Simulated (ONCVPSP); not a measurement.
# Pseudopotential generation for Mo: ONCV, PBEsol, scalar-relativistic.

* Element: molybdenum
* Generator: ONCVPSP 4.0.1
* Type: optimised norm-conserving Vanderbilt (ONCV)
* Functional: PBEsol
* Relativity: scalar-relativistic
* Frozen core: [Ar] 3d10
* Valence charge: 14
* Reference configuration: 4s2 4p6 4d6
* Partial waves: 4s: rc 1.40 bohr, ncon 4, nbas 9, qcut 9.9 1/bohr, 2 projectors, debl 2.2 Ha; 4p: rc 1.30 bohr, ncon 4, nbas 7, qcut 5.9 1/bohr, 2 projectors, debl 2.6 Ha; 4d: rc 2.30 bohr, ncon 4, nbas 8, qcut 8.3 1/bohr, 2 projectors, debl 3.6 Ha
* Local potential: polynomial inside 1.15 bohr (lpopt 5, dvloc0 2 Ha)
* Core correction: Teter function, fcfact 2, rcfact 1.1

All-electron outer shells of the reference configuration (PBEsol, scalar-relativistic, ld1.x):

```
shell  level (eV)  outermost node (bohr)  outermost maximum (bohr)
   4s      -62.15                   0.51                      0.99
   4p      -36.40                   0.52                      1.08
   4d       -2.31                   0.53                      1.42
```

Q: Does this generation succeed?

A: No. ONCVPSP 4.0.1 stopped with "ERROR pspot: first pseudo wave function has node, program will stop": the optimised pseudo-wave of the first projector has a node, so the radial equation cannot be inverted for a potential. It happened in the s channel.

Timing: the ONCVPSP run behind this lasted 0.3 s of wall time on one thread (processor not recorded).
